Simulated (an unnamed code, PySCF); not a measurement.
Al2(mu-OMe)2(H)4 (C2H10Al2O2), SMILES [O]([AlH2])C.C[O][AlH2] (of the two monomers; the molecule is their bridged dimer), neutral, multiplicity 1. Atoms are numbered in the order given.

```xyz
16

Al     0.0000     0.0000     1.4340
Al     0.0000     0.0000    -1.4340
O     -1.2006    -0.2250     0.0000
C     -2.6049     0.0290     0.0000
H     -2.8887     0.6156     0.8988
H     -3.1702    -0.9262     0.0000
H     -2.8887     0.6156    -0.8988
H     -0.4055     1.3415     2.2089
H      0.4055    -1.3415     2.2089
O      1.2006     0.2250     0.0000
C      2.6049    -0.0290     0.0000
H      2.8887    -0.6156    -0.8988
H      2.8887    -0.6156     0.8988
H      3.1702     0.9262     0.0000
H     -0.4055     1.3415    -2.2089
H      0.4055    -1.3415    -2.2089
```
Charge 0, spin multiplicity 1.

Coordinates come from a PBE-D3(BJ)/def2-SVP optimisation. The isomer is the one that the SMILES or the coordinates give; other isomers of the formula were not compared.

Vertical ionisation energy (IE) and electron affinity (EA) in eV. Rows of orbital energies are one-electron estimates. Where ΔSCF, EOM or ADC give a negative EA the extra electron is unbound and the value depends on the basis.

| level | IE | EA |
|---|---|---|
| −ε(HOMO), −ε(LUMO), PBE0/def2-TZVP (PySCF) | 7.69 | 0.45 |
| −ε(HOMO), −ε(LUMO), PBE/def2-TZVP (PySCF) | 6.39 | 1.24 |
| ΔSCF, CAM-B3LYP/def2-SVPD (unnamed code), final states of multiplicity 2 and 2 | (withheld) | (withheld) |
| ΔSCF, PBE/def2-SVPD (unnamed code), final states of multiplicity 2 and 2 | 8.85 | -0.51 |

Question: Some entries are withheld; supply them. (Estimate from the structure and the level; the computed values follow.)

Answer: 
- ΔSCF, CAM-B3LYP/def2-SVPD (unnamed code), final states of multiplicity 2 and 2, IE: 9.86
- ΔSCF, CAM-B3LYP/def2-SVPD (unnamed code), final states of multiplicity 2 and 2, EA: -0.98

Question: What vertical singlet–triplet gap does ΔSCF give with CAM-B3LYP/def2-SVPD (unnamed code) and with PBE/def2-SVPD (unnamed code)? (The exact figures need the calculation; the answer reports its results.)

Answer: 6.28 and 5.03 eV (triplet above singlet where positive).
